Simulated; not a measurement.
Calculated with an electronic-structure code (gas phase, PBE0-D4/def2-TZVP geometries, no zero-point term in ΔE). CBS: MP2 limit from def2 TZ/QZ plus the TZ coupled-cluster correction, frozen cores. This one scheme is used for every species. Functionals use def2-TZVPP. B3LYP here is the variant with VWN-RPA as its local correlation; programs differ in this. One conformer a species, not always the lowest.

`C#C[SiH2]CN` + HCl → `C#C[SiH2]CCl` + NH₃  (substitution at a C–N bond)

`C#C[SiH2]CN`:

Cartesian coordinates in Å:
```
C -2.216 -1.173 -1.098
C -1.067 -1.127 -0.734
Si 0.668 -0.994 -0.164
C 1.015 0.810 0.232
N 0.043 1.303 1.197
H -3.231 -1.225 -1.421
H 0.837 -1.855 1.031
H 1.561 -1.467 -1.254
H 2.016 0.850 0.676
H 1.069 1.378 -0.711
H -0.897 1.223 0.831
H 0.201 2.278 1.414
```

HCl:

Cartesian coordinates in Å:
```
Cl 0.492 0.288 0.289
H -0.492 -0.288 -0.289
```

`C#C[SiH2]CCl`:

```xyz
10

C    -1.470    1.625   -1.408
C    -0.839    0.672   -1.025
Si    0.108   -0.765   -0.432
C     0.726   -0.444    1.316
Cl    1.871    0.922    1.328
H    -2.025    2.469   -1.748
H    -0.783   -1.955   -0.406
H     1.261   -1.014   -1.329
H    -0.095   -0.195    1.990
H     1.246   -1.316    1.714
```

NH₃:

Cartesian coordinates in Å:
```
N -0.056 0.212 -0.177
H -0.400 -0.672 -0.530
H 0.939 0.104 -0.023
H -0.483 0.356 0.730
```

```
             level  ΔE (kJ/mol)  difference from CCSD(T)/CBS
            PBE-D4        -16.4                          1.5
         r2SCAN-D4        -17.3                          0.6
            r2SCAN        -17.5                          0.4
              PBE0        -14.9                          3.0
             B3LYP        -16.7                          1.2
SCS-MP2/def2-TZVPP        -16.8                          1.1
CCSD(T)/def2-TZVPP        -14.1                          3.8
     HF/def2-QZVPP        -14.9                          3.0
    MP2/def2-QZVPP        -19.4                         -1.5
    CCSD/CBS(def2)        -16.7                          1.2
       CCSD(T)/CBS        -17.9                            0
```

Largest T1 diagnostic among the species: 0.011.

CCSD(T)/CBS has its own doubt, a few kJ/mol and more with outer-core shells, so smaller differences from it don't rank the levels.

Wall times of runs on species here (2 to 12 atoms): PBE0-D4/def2-TZVPP single point (4 runs), 0.2 to 2.2 s each on 2 to 4 threads; PBE-D4/def2-TZVPP single point (4 runs), 0.25 to 1.8 s each on 2 to 4 threads; PBE0-D4/def2-TZVP vibrational analysis (2 runs), 1.5 to 7.5 s each on 2 threads; CCSD(T)/def2-QZVPP single point (2 runs), 0.95 to 10 s each on 2 threads; MP2/def2-QZVPP single point (2 runs), 14 to 16 s each on 4 threads; CCSD(T)/def2-TZVPP single point (4 runs), 0.25 to 71 s each on 2 to 4 threads. They ran on AMD EPYC 7R13 or Intel Xeon 6975P-C (where recorded). Some hosts were shared with other jobs. The program was a development build.
